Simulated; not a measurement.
Program: an electronic-structure code.

input.yaml

```yaml
crystal:
  lattice:
    - [6.073178, 0.0, 0.0]
    - [0.0, 6.073178, 0.0]
    - [0.0, 0.0, 6.073178]
  atoms:
    - { symbol: O, position: [0.21308901, 0.40328834, 0.59138873] }
    - { symbol: H, position: [0.11720547, 0.4975034, 0.5080697] }
    - { symbol: H, position: [0.35340349, 0.40752563, 0.50937798] }
    - { symbol: O, position: [1.03273446, 0.431829, 1.01466563] }
    - { symbol: H, position: [1.10654113, 0.4374098, 0.87870413] }
    - { symbol: H, position: [0.87653789, 0.39033878, 0.98952309] }
    - { symbol: O, position: [0.01314531, 0.99395635, 0.6915033] }
    - { symbol: H, position: [0.10786856, 1.12276012, 0.65791312] }
    - { symbol: H, position: [0.02887192, 0.88411478, 0.57180167] }
    - { symbol: O, position: [0.41626449, 0.60635192, 0.205826] }
    - { symbol: H, position: [0.50250064, 0.48489665, 0.12266723] }
    - { symbol: H, position: [0.531431, 0.72292085, 0.25042631] }
    - { symbol: O, position: [1.01032915, 0.76248787, 0.29798803] }
    - { symbol: H, position: [0.85947713, 0.84537176, 0.29289536] }
    - { symbol: H, position: [1.01962275, 0.63642282, 0.19608495] }
    - { symbol: O, position: [0.63509314, 1.17936266, 0.90294173] }
    - { symbol: H, position: [0.63720901, 1.10477211, 1.06120581] }
    - { symbol: H, position: [0.74433818, 1.10145979, 0.81574152] }
    - { symbol: Na, position: [0.24113485, -0.07564969, 0.02825924] }
    - { symbol: O, position: [0.64782927, -0.04477762, 0.29929569] }
    - { symbol: H, position: [0.64849803, 0.02437694, 0.4433341] }
basis:
  ecutwfc: 420.0
kpoints:
  mp_grid: { grid: [1, 1, 1] }
hamiltonian:
  xc: pbe
  dispersion: d3bj
scf:
  occupations: { method: fermi_dirac, width: 0.02 }
  lower_state_search: "off"
  max_iter: 51
md:
  timestep: 0.5
  n_steps: 25
  ensemble: nvt_langevin
  temperature: 400.0
  initial_velocities: maxwell_boltzmann
  seed: 723115
  friction: 0.005
  masses: [{ species: O, mass: 0.0 }]
```

Command:

```bash
$ dft run input.yaml --threads 1 --pin off --max-ram 3072MiB --backend cpu --events-out ev --progress --plain --runs-dir out
```

Task: What happens when this is run?

Result: The program refused the input.

```
Error: invalid value for `md.masses[].mass`: must be finite and > 0; got 0 u
```

Cost: the PBE-D3(BJ) dynamics run behind this (21 atoms in its input) lasted 0.02 s of wall time on one thread of Arm Neoverse V1. The host was shared with other jobs. The program was a development build.
